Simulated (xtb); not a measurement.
xtb input (GFN-FF):

```bash
xtb mol.xyz --gfnff --opt tight --chrg 0 --uhf 0
```
mol.xyz:
```
8

Si    -0.48600714    -0.00332273    -0.06309540
C     -2.32126024    -0.01586996    -0.30135536
Br     0.17167494     1.96990524     0.72190295
Br     0.54089652    -0.38131167    -1.99829306
Br     0.11011366    -1.58296904     1.38319442
H     -2.81857188     0.17005647     0.65126254
H     -2.63700915    -0.98614186    -0.68637929
H     -2.60673671     0.76096506    -1.01156583
```

Output:

```
           -------------------------------------------------
          |                Calculation Setup                |
           -------------------------------------------------

          ==================== Thresholds ====================
          CN  :   150.00000
          rep :   500.00000
          disp:  2500.00000
          HB1 :   250.00000
          HB2 :   450.00000

          Pauling EN used:
          Z : 1  EN :  2.20
          Z : 6  EN :  2.55
          Z :14  EN :  1.90
          Z :35  EN :  2.96
          electric field strengths (au): 0.000

           -------------------------------------------------
          |           Force Field Initialization            |
           -------------------------------------------------

          distances ...
          ----------------------------------------
          generating topology and atomic info file ...
          pair mat ...
          computing topology distances matrix with Floyd-Warshall algo ...
          making topology EEQ charges ...
          #fragments for EEQ constrain: 1
          ----------------------------------------
          generating topology and atomic info file ...
          pair mat ...
          computing topology distances matrix with Floyd-Warshall algo ...
          making topology EEQ charges ...
          #fragments for EEQ constrain: 1
          rings ...
          # BATM   18
          # H in HB   0

  atom   neighbors  erfCN metchar sp-hybrid imet pi  qest     coordinates
    1  Si      4    3.48   0.01         3    0    0   0.186   -0.918420   -0.006279   -0.119233
    2  C       4    3.48   0.00         3    0    0  -0.082   -4.386546   -0.029990   -0.569479
    3  Br      1    1.02   0.00         0    0    0  -0.090    0.324419    3.722581    1.364199
    4  Br      1    1.02   0.00         0    0    0  -0.090    1.022146   -0.720575   -3.776227
    5  Br      1    1.02   0.00         0    0    0  -0.090    0.208085   -2.991378    2.613859
    6  H       1    0.97   0.00         0    0    0   0.055   -5.326329    0.321360    1.230708
    7  H       1    0.97   0.00         0    0    0   0.055   -4.983225   -1.863538   -1.297069
    8  H       1    0.97   0.00         0    0    0   0.055   -4.926018    1.438016   -1.911582

          #atoms :   8
          #bonds :   7
          #angl  :   12
          #tors  :   9
          #nmol  :   1
          #optfrag :   1
           -------------------------------------------------
          |                   G F N - F F                   |
          |          A general generic force-field          |
          |                  Version 1.0.3                  |
           -------------------------------------------------
[...]
 optimization log               ...        0 min,  0.000 sec ( 13.082%)
 hessian update                 ...        0 min,  0.000 sec (  1.503%)
 rational function              ...        0 min,  0.000 sec ( 15.938%)

================
 final structure:
================
8
 xtb: 6.7.1
Si          -0.42443146672886       -0.00290174591357       -0.05510139988578
C           -2.27202550926844       -0.01553335004571       -0.29496350728241
Br           0.08481122729076        2.02153236345222        0.72918338927960
Br           0.46382648195092       -0.39205104024348       -2.06316635429262
Br           0.02161701911042       -1.62558260904000        1.40801574389467
H           -2.77061967795043        0.16930791536466        0.65170481885992
H           -2.59008919954786       -0.98031697827462       -0.67833199790515
H           -2.55998887485651        0.75685695470049       -1.00166972266825

 Bond Distances (Angstroems)
 ---------------------------
Si1-C2=1.8631        Si1-Br3=2.2300       Si1-Br4=2.2300       Si1-Br5=2.2300       C2-Si1=1.8631        C2-H6=1.0858
C2-H7=1.0858         C2-H8=1.0858         Br3-Si1=2.2300       Br4-Si1=2.2300       Br5-Si1=2.2300       H6-C2=1.0858
H7-C2=1.0858         H8-C2=1.0858
 C  H  Rav=1.0858 sigma=0.0000  Rmin=1.0858  Rmax=1.0858     3
 Si C  Rav=1.8631 sigma=0.0000  Rmin=1.8631  Rmax=1.8631     1
 Br Si Rav=2.2300 sigma=0.0000  Rmin=2.2300  Rmax=2.2300     3

 selected bond angles (degree)
 --------------------
Br3-Si1-C2=106.13              Br4-Si1-C2=106.13              Br4-Si1-Br3=112.59             Br5-Si1-C2=106.13
Br5-Si1-Br3=112.59             Br5-Si1-Br4=112.59             H6-C2-Si1=110.00               H7-C2-Si1=110.00
H7-C2-H6=108.94                H8-C2-Si1=110.00               H8-C2-H6=108.94                H8-C2-H7=108.94

 selected dihedral angles (degree)
 ---------------------------------
H6-C2-Si1-Br3=300.00          H6-C2-Si1-Br4=180.00          H6-C2-Si1-Br5= 60.00          H7-C2-Si1-Br3=180.00
H7-C2-Si1-Br4= 60.00          H7-C2-Si1-Br5=300.00          H8-C2-Si1-Br3= 60.00          H8-C2-Si1-Br4=300.00
H8-C2-Si1-Br5=180.00
           -------------------------------------------------
          |                Final Singlepoint                |
           -------------------------------------------------
         :::::::::::::::::::::::::::::::::::::::::::::::::::::
         ::                     SUMMARY                     ::
         :::::::::::::::::::::::::::::::::::::::::::::::::::::
         :: total energy              -0.763188250242 Eh    ::
         :: gradient norm              0.000142903518 Eh/a0 ::
         ::.................................................::
         :: bond energy               -0.800030184357 Eh    ::
         :: angle energy               0.002917999393 Eh    ::
         :: torsion energy             0.000000000000 Eh    ::
         :: repulsion energy           0.051604080283 Eh    ::
         :: electrostat energy        -0.011050786632 Eh    ::
         :: dispersion energy         -0.006435485431 Eh    ::
         :: HB energy                  0.000000000000 Eh    ::
         :: XB energy                  0.000000000000 Eh    ::
         :: bonded atm energy         -0.000193873499 Eh    ::
         :: external energy            0.000000000000 Eh    ::
         :: add. restraining           0.000000000000 Eh    ::
         :: total charge              -0.000000000000 e     ::
         :::::::::::::::::::::::::::::::::::::::::::::::::::::

           -------------------------------------------------
          |                Property Printout                |
           -------------------------------------------------

molecular dipole:
                 x           y           z       tot (Debye)
 q only:       -0.763      -0.005      -0.099       1.956
           -------------------------------------------------
          |                Geometry Summary                 |
           -------------------------------------------------

      molecular mass/u    :      282.8306402
   center of mass at/Å    :       -0.0057536      -0.0000393      -0.0007470
  moments of inertia/u·Å² :        0.6499866E+03   0.6499866E+03   0.1103121E+04
rotational constants/cm⁻¹ :        0.2593535E-01   0.2593535E-01   0.1528177E-01

 * 7 selected distances

     #   Z          #   Z                                           value/Å
     1  14 Si       2   6 C                                       1.8631419
     1  14 Si       3  35 Br                                      2.2299698
     1  14 Si       4  35 Br                                      2.2299698 (max)
     1  14 Si       5  35 Br                                      2.2299698
     2   6 C        6   1 H                                       1.0857917
     2   6 C        7   1 H                                       1.0857917
     2   6 C        8   1 H                                       1.0857917 (min)
Note: The following floating-point exceptions are signalling: IEEE_UNDERFLOW_FLAG IEEE_DENORMAL
normal termination of xtb

 * 3 distinct bonds (by element types)

   Z      Z             #   av. dist./Å        max./Å        min./Å
   1 H    6 C           3     1.0857917     1.0857917     1.0857917
   6 C   14 Si          1     1.8631419     1.8631419     1.8631419
  14 Si  35 Br          3     2.2299698     2.2299698     2.2299698

optimized geometry written to: xtbopt.xyz

           -------------------------------------------------
          | TOTAL ENERGY               -0.763188250242 Eh   |
          | GRADIENT NORM               0.000142903518 Eh/α |
           -------------------------------------------------
########################################################################
[WARNING] Runtime exception occurred
-1- gfnff_setup: Could not read topology file.
########################################################################

------------------------------------------------------------------------
------------------------------------------------------------------------
 total:
 SCF:
 ANC optimizer:
```
